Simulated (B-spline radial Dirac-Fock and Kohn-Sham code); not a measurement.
## Magnetic form factor of the 4f shell of Es⁴⁸⁺

System: Es⁴⁸⁺, configuration 1s2 2s2 2p6 3s2 3p6 3d10 4s2 4p6 4d10 4f5.

Method: Dirac-Fock densities. Computed with an atomic code on a B-spline grid. ⟨j_K⟩ is the integral of the 4f radial density with the spherical Bessel function j_K(4πsr), s = sin θ/λ.

Hund's rules give S = 5/2, L = 5, J = 5/2 for 4f5, so g = 0.286, and the dipole approximation is F = ⟨j0⟩ + C₂⟨j2⟩ with C₂ = (2 − g)/g = 6.000.

```csv
s (Å⁻¹),⟨j0⟩,⟨j2⟩,⟨j4⟩,⟨j6⟩,F (dipole)
0,1.0000,0.0000,0.0000,0.0000,1.0000
0.06,0.9977,0.0009,0.0000,0.0000,1.0032
0.08,0.9960,0.0016,0.0000,0.0000,1.0056
0.09,0.9949,0.0020,0.0000,0.0000,1.0071
0.11,0.9924,0.0030,0.0000,0.0000,1.0106
0.13,0.9894,0.0042,0.0000,0.0000,1.0147
0.15,0.9860,0.0056,0.0000,0.0000,1.0196
0.18,0.9798,0.0080,0.0000,0.0000,1.0280
0.21,0.9727,0.0109,0.0000,0.0000,1.0379
0.25,0.9615,0.0153,0.0001,0.0000,1.0532
0.3,0.9450,0.0218,0.0002,0.0000,1.0755
0.35,0.9258,0.0292,0.0003,0.0000,1.1011
0.42,0.8948,0.0411,0.0007,0.0000,1.1416
0.5,0.8541,0.0565,0.0013,0.0000,1.1931
0.59,0.8025,0.0755,0.0025,0.0001,1.2555
0.71,0.7264,0.1025,0.0050,0.0002,1.3412
0.84,0.6380,0.1320,0.0090,0.0004,1.4300
1,0.5261,0.1660,0.0162,0.0010,1.5220
1.18,0.4041,0.1976,0.0272,0.0023,1.5898
1.41,0.2648,0.2238,0.0449,0.0054,1.6073
```

Radial moments of the shell: ⟨r²⟩ = 0.08520, ⟨r⁴⟩ = 0.01149, ⟨r⁶⟩ = 0.002255 in powers of bohr.
